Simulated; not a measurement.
Reactions of `F[B]([AlH2])[SiH3]`.

Calculated with an electronic-structure code (gas phase, PBE0-D4/def2-TZVP geometries, no zero-point term in ΔE). CCSD(T)/CBS is the MP2 limit (def2-TZVPP, def2-QZVPP) plus CCSD(T) − MP2 in def2-TZVPP, frozen cores. This one scheme is used for every species. Functionals use def2-TZVPP. For Br outer-core shells are correlated without core-valence functions, which leaves a few kJ/mol of doubt a bond. Scalar relativity is left out up to krypton. One conformer a species, not always the lowest. Close contacts that the SMILES don't draw, and that count in the energies: Al···N 2.15 Å in `NC(F)[B](F)[AlH2]`.

```tsv
reaction	B2PLYP (kcal/mol)	r2SCAN-D4 (kcal/mol)	CCSD(T)/CBS(def2) (kcal/mol)
`F[B]([AlH2])[SiH3]` + `C[C@H]1O[Si@H]1F` → `F[Si@@H]1O[C@H]1[SiH3]` + `C[B](F)[AlH2]`	-15.9	-15.3	-15.6
`F[B]([AlH2])[SiH3]` + `CB(N)O` → `CB(N)O[SiH3]` + `F[BH][AlH2]`	-27.8	-25.2	-27.2
`F[B]([AlH2])[SiH3]` + `CO/C(F)=C/F` → `CO[B]([AlH2])[SiH3]` + `FC=C(F)F`	5.2	4.0	5.0
`F[B]([AlH2])[SiH3]` + `C#CC#CC` → `C#CC#[C][AlH2]` + `CB(F)[SiH3]`	-34.6	-34.3	-34.3
`F[B]([AlH2])[SiH3]` + `NC(F)OCF` → `NC(F)[B](F)[AlH2]` + `FCO[SiH3]`	-40.9	-40.4	-42.3
`F[B]([AlH2])[SiH3]` + H₂O → `OB(F)[SiH3]` + `[AlH3]`	-47.5	-46.7	-44.9
`F[B]([AlH2])[SiH3]` + `C[NH][AlH2]` → `C[N]([AlH2])[AlH2]` + `FB[SiH3]`	-30.5	-29.4	-30.3
`F[B]([AlH2])[SiH3]` + `O[SiH3]` → `[AlH2][B]([SiH3])O[SiH3]` + H–F	0.6	-1.2	-2.7
`F[B]([AlH2])[SiH3]` + `CN[SiH2]O` → `CN([SiH3])[SiH2]O` + `F[BH][AlH2]`	-17.7	-15.9	-18.2
`F[B]([AlH2])[SiH3]` + `BBr` → `FB([SiH3])Br` + `[BH2][AlH2]`	-3.3	-4.1	-3.6
```

Largest T1 diagnostic: 0.015, for `CO[B]([AlH2])[SiH3]`.

Wall-clock times of runs on species here (2 to 14 atoms): PBE0-D4/def2-TZVPP single point (30 runs), 0.15 to 10 s each on 2 to 4 threads, plus one NVIDIA H100 GPU for one of the runs; PBE0-D4/def2-TZVP vibrational analysis (26 runs), 0.8 s to 3.7 min each on 2 to 4 threads. They ran on various AMD EPYC, Arm Neoverse and Intel Xeon processors (where recorded). Some hosts and some GPUs were shared, so the times are rough. The program was a development build.
